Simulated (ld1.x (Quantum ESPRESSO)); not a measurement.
## Nd: ultrasoft pseudisation with PBE, scalar-relativistic reference atom.

ld1.x (Quantum ESPRESSO) 7.5 was run on this input:

```
&input
   title='Nd', zed=60., rel=1, dft='PBE', iswitch=3,
   config='[Xe] 4f3 5d1 6s2 6p0',
   nld=4, rlderiv=4.45, eminld=-4.0, emaxld=5.0, deld=0.02
 /
 &inputp
   pseudotype=3, tm=.true., lloc=-2, rcloc=1.35,
   nlcc=.true., new_core_ps=.true., rcore=0.80,
   which_augfun='PSQ', rmatch_augfun=0.95,
   file_pseudopw='Nd.UPF', file_wfcaegen='ae.wfc', file_wfcncgen='nc.wfc', file_beta='beta', file_chi='chi', file_wfcusgen='us.wfc'
 /
8
6S  1  0   2.00   0.00  3.55  4.10  0.0
6S  1  0   0.00   0.35  3.55  4.10  0.0
5P  2  1   6.00   0.00  2.45  2.60  0.0
6P  3  1   0.00   0.00  2.45  2.60  0.0
5D  3  2   1.00   0.00  2.80  3.25  0.0
5D  3  2   0.00   0.30  2.80  3.25  0.0
4F  4  3   3.00   0.00  1.00  1.35  0.0
4F  4  3   0.00   4.15  1.00  1.35  0.0
 &test
   configts(1)='4f3 5p6 5d1 6s2 6p0'
 /
```

Command:

```bash
ld1.x < Nd.in > Nd.out
```

The program printed (shortened: banner, matrices, multipoles, cross overlaps and the repeated all-electron block are left out):

```
[... start of the log left out ...]
      Wfc-us  5D rcutus= 3.257  Estimated cut-off energy=    15.44 Ry
      Wfc-us  4F rcutus= 1.358  Estimated cut-off energy=    85.75 Ry
      Wfc-us  4F rcutus= 1.358  Estimated cut-off energy=    73.73 Ry

     Q pseudized with Bessel functions
     Expected ecutrho=     675.1664 due to l1=  2   l2=  3

       Warning: n=1, l=0 expected 0 nodes, found 1
       Setting wfc to zero for this iteration
       (This warning will only be printed once per wavefunction)

       Zero norm: self consistency problem; state:  4 (l=  0, j=0.0)

     ------------------- End of pseudopotential generation -------------------

     Computing logarithmic derivative in   4.42347

       Warning: n=2, l=1 expected 0 nodes, found 1
       Setting wfc to zero for this iteration
       (This warning will only be printed once per wavefunction)

       Zero norm: self consistency problem; state:  2 (l=  1, j=0.0)

       Warning: n=3, l=2 expected 0 nodes, found 1
       Setting wfc to zero for this iteration
       (This warning will only be printed once per wavefunction)

       Zero norm: self consistency problem; state:  3 (l=  2, j=0.0)
       Zero norm: self consistency problem; state:  4 (l=  0, j=0.0)

 %%%%%%%%%%%%%%%%%%%%%%%%%%%%%%%%%%%%%%%%%%%%%%%%%%%%%%%%%%%%%%%%%%%%%%%%%%%%%%
     Error in routine chargeps (1):
     negative rho
 %%%%%%%%%%%%%%%%%%%%%%%%%%%%%%%%%%%%%%%%%%%%%%%%%%%%%%%%%%%%%%%%%%%%%%%%%%%%%%

     stopping ...
```

The run stopped because the pseudo-density turned negative during the self-consistent test, most likely because a state had been found with a wrong node count and its wave set to zero before.

The run took about 1.6 s on one core of a shared server CPU.
